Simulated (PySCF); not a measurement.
Compound: CH₁₁Ge₃N.
SMILES: `[GeH3][NH][CH]([GeH3])[GeH3]`

Torsions of this conformer, `[GeH3:1][NH:2][CH:3]([GeH3:4])[GeH3:5]`: Ge1–N2–C3–Ge4 -39°.

The closed-shell ground state was solved at several levels (PySCF, density fitting, gas phase). Geometry: GFN2-xTB, one conformer, isolated molecule. The calculation is non-relativistic and has no spin–orbit coupling, an omission that weighs most on germanium.

```csv
level,basis functions,total energy (Eh),HOMO (eV),LUMO (eV),gap (eV),dipole (D)
B3LYP/pcJ-1 (pcSseg-1 on Ge),287,-6329.9566,-6.40,0.04,6.44,1.03
B3LYP/def2-SVPD,242,-6329.7341,-6.46,-0.27,6.19,1.01
```

(1) Estimate the row for PBE0/pcSseg-1, a basis of 212 functions; the other rows only guide the guess.

(2) Over all these levels, which gives the widest orbital gap and which the narrowest?

(3) How far do the dipole and the HOMO energy spread over the levels?

## Answers

(1) Total energy -6328.8644 Eh, HOMO -6.63 eV, LUMO 0.21 eV, gap 6.84 eV, dipole 0.99 D.

(2) PBE0/pcSseg-1 (global hybrid, 25 % exact exchange) has the widest, 6.84 eV, and B3LYP/def2-SVPD (global hybrid, 20 % exact exchange) the narrowest, 6.19 eV. Functional and basis both differ between the two, so the spread mixes both effects.

(3) The dipole runs from 0.99 to 1.03 D (mean 1.01 D) and the HOMO from -6.63 to -6.40 eV.

Run times: 3 timed runs behind this (inputs of 16 atoms) needed 84 s to 4.8 min of wall time each, on one thread of Arm Neoverse N1. For example: PBE0/pcSseg-1 NMR shielding, 84 s; TDDFT B3LYP/def2-SVPD, 2 min. Each time covers all that its run computed. The hosts were shared, so the times are rough.
